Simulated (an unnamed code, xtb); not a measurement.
One start relaxed at several levels (xtb for GFN2-xTB, else the unnamed code in def2-TZVP; the unnamed code runs restricted): H9NSi3 (intended: SMILES N[SiH2][SiH2][SiH3]), torsions set: N1-Si2-Si3-Si4 = 60 deg, H5-N1-Si2-Si3 = -60 deg, Si2-Si3-Si4-H11 = 0 deg.

```xyz
13

N      1.8521     1.0954    -0.8046
Si     1.5540    -0.5311    -0.1226
Si    -0.3397    -0.5063     1.0581
Si    -2.0273     0.0674    -0.2855
H      1.0357     1.3186    -1.4162
H      1.8219     1.7669    -0.0051
H      1.4347    -1.5091    -1.2141
H      2.6706    -0.9084     0.7563
H     -0.5876    -1.8434     1.6166
H     -0.2241     0.4727     2.1489
H     -1.5149     0.2999    -1.6440
H     -3.0189    -1.0180    -0.3100
H     -2.6566     1.2953     0.2225
```
Charge 0, spin multiplicity 1.

Bonds are judged by distance (1.2 times the sum of covalent radii, 1.32 for bridging hydrogen, 1.5 where pieces are held stiffly; atoms across a flat four-ring of two O, N, S or halogen bridges, and doubly bridged s-block atoms, are not joined).

```tsv
level	first stationary point	lowering from it (kcal/mol)	final structure	point group	N–Si bonds (Å)	Si–Si bonds (Å)	N–H bonds (Å)	lowest mode (cm⁻¹)	rough cost (core-s, shared machine)
GFN2-xTB	very flat minimum (lowest mode 16 cm⁻¹; its symmetry is not resolved)	0.0	same bonds	C1	1.730	2.316 to 2.324	1.007	16	-
PBE	minimum	0.0	same bonds	C1	1.744	2.350 to 2.367	1.018	43	400
PBE0	minimum	0.0	same bonds	C1	___	___	___	44	800
```

### Question
Estimate the withheld PBE0 entries.

### Answer

- PBE0, N–Si bonds (Å): 1.726
- PBE0, Si–Si bonds (Å): 2.341 to 2.356
- PBE0, N–H bonds (Å): 1.008

GFN2-xTB: Another start of this set ends 1.25 kcal/mol lower at this level (same bonds; that end against this one: sorted bond angles differing by up to 10°; N–Si–Si–Si torsions 18° against 45°; C1).
PBE0: Another start of this set ends 0.17 kcal/mol lower at this level (same bonds; that end against this one: another conformation, H–N–Si–Si torsions 52/166° against 69/71°; C1).
